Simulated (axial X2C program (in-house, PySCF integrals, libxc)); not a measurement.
# Photoelectron levels of CnF⁻ by EOM-IP-CCSD

Calculated with an axial X2C code built on PySCF integrals: two-component X2C with atomic mean-field Coulomb and Gaunt terms, Gaussian nuclei, basis Cn dyall-acv3z, F dyall-av3z with contracted cores.

R = 2.466 Å (near the PBE0 minimum at charge -1 of the determinant lowest at the starting distance; the state shown can have its own minimum elsewhere).

Vertical detachment energies of CnF⁻ to the states of CnF:

| Ω of CnF | vertical detachment energy (eV) | above lowest (cm⁻¹) | ionised spinor | one-hole weight |
| --- | --- | --- | --- | --- |
| 1/2 | 3.664 | 0 | 67% F pσ, 12% Cn dσ, 9% Cn sσ | 0.93 |
| 3/2 | 4.350 | 5534 | 91% F pπ | 0.92 |
| 1/2 | 4.426 | 6151 | 93% F pπ | 0.92 |
| 3/2 | 6.581 | 23532 | 77% Cn dπ, 17% Cn dδ | 0.95 |
| 5/2 | 6.697 | 24467 | 100% Cn dδ | 0.96 |
| 1/2 | 6.708 | 24557 | 47% Cn dσ, 38% Cn dπ, 10% F pσ | 0.95 |

(1) What is the splitting of the first π pair in the table, and is it regular or inverted?

This point took 27 s on 1 thread of Intel(R) Xeon(R) Processor @ 2.30GHz (shared host).

Reference electrons by ω block (each with its −ω partner): 1/2: 33, 3/2: 18, 5/2: 8, 7/2: 2. 20 electrons of CnF⁻ correlated (inner shells frozen), 94 natural virtual spinors (a truncated set); levels can be off by some tenths of an eV. Roots sought by Ω: (1/2: 4, 3/2: 3, 5/2: 1); the list ends where they run out and leaves out roots under 60 % one-particle weight. The solver can skip a root, and states that need a further excitation, which the method places far too high, are missing though they may lie low or lowest. T1 of the reference 0.015 (Lee–Taylor). Number of frozen shells: Cn 6 s, 5 p, 3 d, 2 f; F 1 s.

Results:

(1) E(3/2) − E(1/2) = 5534 − 6151 = -617 cm⁻¹ at EOM-IP-CCSD: inverted, Ω = 3/2 lower. Splittings at this level can be off by ten to twenty per cent.
